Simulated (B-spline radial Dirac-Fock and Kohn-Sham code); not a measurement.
## Binding energies of Md³⁺

System: Md³⁺, [Rn] 5f12; nuclear rms radius 5.8921 fm (A = 258).

These are calculated numbers from a radial finite-basis atomic code; the model is Dirac-Fock energy differences between relaxed states, corrected for Breit and QED terms. The model has no electron correlation. Energies are counted from the vacuum level. Subshells whose hole state is unreliable or did not converge are left out.

All terms are in eV, carry their sign (relaxation lowers the binding energy) and add up to the binding energy; ⟨r⟩ is the mean radius of the orbital in the initial state.

```tsv
subshell	−ε (Koopmans)	relaxation	Gaunt	retardation	QED	binding energy	⟨r⟩ (bohr)
K (1s)	146702.9	-115.60	-741.21	72.28	-358.95	145559.4	0.012
L1 (2s)	28655.6	-69.66	-95.19	7.71	-63.33	28435.1	0.049
L2 (2p1/2)	27705.5	-76.28	-158.90	13.73	-8.20	27475.8	0.039
L3 (2p3/2)	21541.4	-68.00	-94.95	23.92	-8.97	21393.4	0.050
M1 (3s)	7558.3	-40.74	-19.76	1.69	-14.81	7484.7	0.127
M2 (3p1/2)	7122.4	-42.64	-32.48	2.22	-2.39	7047.1	0.119
M3 (3p3/2)	5655.1	-38.04	-18.86	5.01	-2.53	5600.7	0.139
M4 (3d3/2)	4983.8	-42.16	-14.38	1.48	0.92	4929.7	0.120
M5 (3d5/2)	4706.0	-40.74	-10.19	1.61	0.27	4657.0	0.126
N1 (4s)	2097.1	-20.47	-4.84	0.42	-4.08	2068.1	0.274
N2 (4p1/2)	1893.2	-20.77	-8.02	0.51	-0.57	1864.4	0.271
N3 (4p3/2)	1488.6	-18.32	-4.18	1.26	-0.64	1466.7	0.309
N4 (4d3/2)	1168.8	-18.83	-2.58	0.22	0.27	1147.9	0.303
N5 (4d5/2)	1097.0	-18.15	-1.54	0.26	0.11	1077.7	0.314
O1 (5s)	524.4	-9.01	-1.17	0.09	-1.09	513.2	0.561
O2 (5p1/2)	437.8	-8.67	-1.89	0.10	-0.13	427.2	0.577
O3 (5p3/2)	333.1	-7.14	-0.87	0.30	-0.14	325.2	0.656
O4 (5d3/2)	204.3	-6.24	-0.37	0.02	0.08	197.8	0.717
O5 (5d5/2)	188.3	-5.80	-0.15	0.04	0.04	182.5	0.745
O6,7 (5f)	43.90	-3.36	0.15	-0.03	0.04	40.70	1.036
P1 (6s)	103.6	-1.69	-0.22	0.01	-0.23	101.5	1.236
P2 (6p1/2)	74.74	-1.43	-0.31	0.01	-0.02	72.99	1.351
P3 (6p3/2)	56.30	-0.84	-0.11	0.04	-0.02	55.37	1.597
```

For the deepest level, K (1s), the Breit terms make up -0.460 % of the binding energy, QED -0.247 % and orbital relaxation -0.079 %.

Spin-orbit splittings: 2p 6082.5 eV, 3p 1446.4 eV, 3d 272.7 eV, 4p 397.6 eV, 4d 70.22 eV, 5p 102.0 eV, 5d 15.30 eV.

Going to the tabulated ground configuration of the next ion removes an electron from O6,7 (5f), computed at 40.70 eV. NIST lists 40 ± 0.4 eV as the ionisation energy of this species (semi-empirical), -0.70 eV from the computed value. Where a p, d or f shell is open in either ion the computed value averages over both j values and all terms, while the table refers to the lowest levels; that difference holds spin-orbit splitting (largest in heavy or highly charged ions), term energies where several electrons share open shells, and correlation, and it can reach 10 % or more.
